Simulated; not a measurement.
A geometry relaxed with B3LYP-D3(BJ)/def2-TZVP, charge 0, multiplicity 1:

```xyz
13

C     -1.9071    -0.2287    -0.5241
C     -0.5559     0.4416    -0.3290
C      0.6293    -0.4572    -0.6339
C      1.9953     0.1000    -0.2973
O      0.4928    -1.5588    -1.1132
H     -2.7173     0.4712    -0.3152
H     -2.0164    -0.5916    -1.5455
H     -2.0150    -1.0880     0.1382
H     -0.4399     0.8217     0.6918
H     -0.4594     1.3247    -0.9722
H      2.1130     0.1339     0.7896
H      2.7718    -0.5334    -0.7202
H      2.1034     1.1239    -0.6617
```

Problem. Write the SMILES and the bond lengths and angles.

Solution. `CCC(C)=O`
Bonded distances (Å): C1–C2 1.521, C1–H6 1.091, C1–H7 1.089, C1–H8 1.090, C2–C3 1.518, C2–H9 1.095, C2–H10 1.097, C3–C4 1.513, C3–O5 1.209, C4–H11 1.094, C4–H12 1.088, C4–H13 1.092. Angles (°): C2–C1–H6 110.6, C2–C1–H7 110.9, C2–C1–H8 110.9, H6–C1–H7 108.6, H6–C1–H8 108.4, H7–C1–H8 107.3, C1–C2–C3 114.0, C1–C2–H9 111.5, C1–C2–H10 111.0, C3–C2–H9 108.0, C3–C2–H10 106.9, H9–C2–H10 104.9, C2–C3–C4 116.2, C2–C3–O5 122.1, C4–C3–O5 121.7, C3–C4–H11 109.2, C3–C4–H12 110.1, C3–C4–H13 111.1, H11–C4–H12 109.1, H11–C4–H13 107.0, H12–C4–H13 110.2.
